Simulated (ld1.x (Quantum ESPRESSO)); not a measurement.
**Transferability test, ultrasoft potential for Gd (Z = 64)**

ld1.x (Quantum ESPRESSO) 7.5 input, shortened:

```
&input
   title='Gd', zed=64., rel=0, dft='PBE', iswitch=3,
   config='[Xe] 4f7 5d1 6s2 6p0'
 /
 &inputp
   pseudotype=3, tm=.true., lloc=-1, rcloc=1.15,
   nlcc=.false.,
   which_augfun='PSQ', rmatch_augfun_nc=.true.
 /
8
5S  1  0   2.00   0.00  2.20  2.70  0.0
6S  2  0   2.00   0.00  2.20  2.70  0.0
5P  2  1   6.00   0.00  2.35  2.50  0.0
6P  3  1   0.00   0.00  2.35  2.50  0.0
5D  3  2   1.00   0.00  1.52  1.62  0.0
5D  3  2   0.00   0.30  1.52  1.62  0.0
4F  4  3   7.00   0.00  1.10  1.55  0.0
4F  4  3   0.00   0.85  1.10  1.55  0.0
 &test
   configts(1)='4f7 5s2 5p6 5d1 6s2 6p0'
 /
```

Energies are relative to the spin-unpolarised reference configuration 4f7 5s2 5p6 5d1 6s2 6p0; without spin polarisation the order of configurations can differ from experiment. Not all tests gave a result: test run stopped at test 5 of 7 (negative rho).

Its overlap operator is not positive definite in a basis up to 400 Ry (lowest eigenvalue s -0.15, p -0.35), so the file is unfit for use: the generalised eigenproblem breaks down once the basis is large enough, and its test numbers describe a broken file.

| valence configuration | charge | ΔE all-electron (eV) | error AE − PS (meV) |
| --- | --- | --- | --- |
| 4f7 5s2 5p6 5d1 6s1 6p0 | +1 | 6.168 | -2.0 |
| 4f7 5s2 5p6 5d1 6s0 6p0 | +2 | 17.479 | -7.8 |
| 4f7 5s2 5p6 5d0 6s0 6p0 | +3 | 37.884 | -175 |
| 4f7 5s2 5p6 5d1 6s1 6p1 | 0 | 2.383 | -2.8 |

Levels in the configuration 4f7 5s2 5p6 5d1 6s1 6p0:

| level | all-electron (eV) | pseudo (eV) |
| --- | --- | --- |
| 4f | -19.177 | -19.248 |
| 5s | -49.774 | -49.811 |
| 5p | -32.617 | -32.645 |
| 5d | -9.043 | -9.053 |
| 6s | -8.649 | -8.653 |

The ghost test of this file was not conclusive.

Run time: the run behind this took 1.8 s of wall time on one thread (processor not recorded).
